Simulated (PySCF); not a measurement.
# Removing an electron from `O=S(=O)(O)c1ccco1`

Species: C4H4O4S.
Atom-mapped SMILES: `[O:1]=[S:2](=[O:3])([OH:4])[c:5]1[cH:6][cH:7][cH:8][o:9]1` (hydrogens: H10 on O4; H11 on C6; H12 on C7; H13 on C8)

Structure used (PBE0-D3(BJ)/def2-SVP), in Å, numbered top down from 1:
```
atom  x, y, z in Å
O1    -2.4357    1.2408    0.3274
S2    -1.7962    0.1302   -0.3484
O3    -2.0201   -0.1893   -1.7358
O4    -2.1491   -1.1992    0.5060
C5    -0.0661    0.2509   -0.1431
C6     0.9408    0.1133   -1.0529
C7     2.1406    0.3401   -0.3158
C8     1.7534    0.5904    0.9696
O9     0.4133    0.5389    1.0813
H10   -2.4856   -0.9057    1.3671
H11    0.8181   -0.1182   -2.1078
H12    3.1605    0.3215   -0.6929
H13    2.3000    0.8168    1.8815
```

Level: CAM-B3LYP/def2-SVPD (PySCF). Frontier orbitals with their largest atomic shares (Löwdin; up to four atoms above 4 %):

```csv
orbital,ε (eV),main atoms
HOMO−3,-11.34,"O1 53 %, S2 12 %, C5 11 %, O3 8 %"
HOMO−2,-10.89,"O1 46 %, O3 35 %, O4 9 %, S2 6 %"
HOMO−1,-10.46,"C6 28 %, C7 26 %, O9 24 %, C5 8 %"
HOMO,-9.02,?
LUMO,-0.23,"C5 18 %, C6 17 %, C8 16 %, O9 14 %"
LUMO+1,0.62,"S2 32 %, O4 19 %, H10 15 %, O9 8 %"
LUMO+2,1.35,"C7 20 %, C8 15 %, S2 15 %, H12 12 %"
```

**Question.** What vertical ionisation energy does ΔSCF give, and how far is −ε(HOMO) from it?

**Answer.** ΔSCF: 9.76 eV (942 kJ/mol; threshold wavelength 127 nm); ⟨S²⟩ of the doublet left behind is 0.766, against 0.75 for a pure doublet. −ε(HOMO) is 9.02 eV, 0.74 eV below it. In exact Kohn–Sham theory the two would be equal; CAM-B3LYP (range-separated hybrid) falls short of its own ΔSCF value by 8 %.

**Question.** On which atoms does the HOMO lie?

**Answer.** C5 (substituted aromatic carbon) 27 %, C8 (aromatic CH next to a ring oxygen) 26 %, C7 (aromatic CH carbon) 16 %, C6 (aromatic CH carbon) 11 %, so no atom holds as much as 40 %. The HOMO−1 lies 1.44 eV lower.

**Question.** And the vertical electron affinity, the fundamental gap, Mulliken's electronegativity and the hardness (with the factor ½)?

**Answer.** EA = -0.45 eV by ΔSCF (−ε(LUMO) = 0.23 eV); a negative value means that the added electron isn't bound at this geometry and level, and the number then depends on the basis. IE − EA = 10.21 eV against an orbital gap of 8.79 eV; (IE + EA)/2 = 4.66 eV; (IE − EA)/2 = 5.10 eV. Parr's electrophilicity index (IE + EA)²/[8(IE − EA)] is 1.06 eV.

**Question.** With α = 77.7 au, estimate the like-pair dispersion coefficient by London's formula C6 = (3/4)α²I.

**Answer.** I = 0.3587 Eh, so C6 ≈ 1630 au, a rough estimate.

**Question.** How many of the 10 lowest singlet excitations (vertical TDDFT, same level) lie below the ionisation energy?

**Answer.** All 10; they run from 5.88 to 8.15 eV.

**Question.** What total energies stand behind the ΔSCF value?

**Answer.** E(N) = -853.22022 Eh and E(N − 1) = -852.86148 Eh at the same geometry, 0.35874 Eh apart. With one more electron, E(N + 1) = -853.20350 Eh.

**Question.** Shift the occupied levels rigidly so that −ε(HOMO) equals the ΔSCF value. What binding energies result?

**Answer.** The shift is +0.74 eV: HOMO 9.76, HOMO−1 11.20, HOMO−2 11.63, HOMO−3 12.08 eV. A rigid shift is only a rough guide to the deeper ionisations.

The structure is a single PBE0-D3(BJ)/def2-SVP conformer in the gas phase; no vibrational or solvent corrections.

Cost: the TDDFT CAM-B3LYP/def2-SVPD run behind this (13 atoms in its input) took 2.8 min (wall time) on one thread (processor not recorded).
